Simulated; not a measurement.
Results of a calculation; reference values are marked as such.
Species: Rg. Configuration: [Rn] 5f14 6d9.5 7s1.5 (fractional occupations, a model configuration). Level of theory: scalar-relativistic Kohn-Sham, BP86, spin-polarised, spherical densities, finite nucleus; open shells are filled with parallel spins first (spin-orbit coupling, left out, can overturn this in heavy ions); Fermi nuclear charge, rms radius 6.05 fm (estimated from 0.836 A^(1/3) + 0.57 fm) (a radial shooting solver on a logarithmic mesh with Libxc functionals).

Unscreened Slater integrals over Kohn-Sham orbitals (hartree). They are taken over the spin-up orbitals.

integral      value
F0(6d,6d)   0.49391
F2(6d,6d)   0.25652
F4(6d,6d)   0.16966
F0(6d,7s)   0.40146
G2(6d,7s)   0.14439
F0(6d,6p)   0.58159
F2(6d,6p)   0.27583
G1(6d,6p)   0.30379
G3(6d,6p)   0.19057
F0(7s,7s)   0.35547
F0(7s,6p)   0.43731
G1(7s,6p)  0.046885
F0(6p,6p)   0.75108
F2(6p,6p)   0.41119

Derived for the open shells (J is the average intra-shell exchange parameter used in DFT+U). 6d: Racah B = F2/49 - 5 F4/441 = 0.003312 hartree, C = 35 F4/441 = 0.01347 hartree, C/B = 4.07, F4/F2 = 0.661, J = (F2 + F4)/14 = 0.03044 hartree.

The run behind this took 0.52 s of wall time on one thread (processor not recorded).
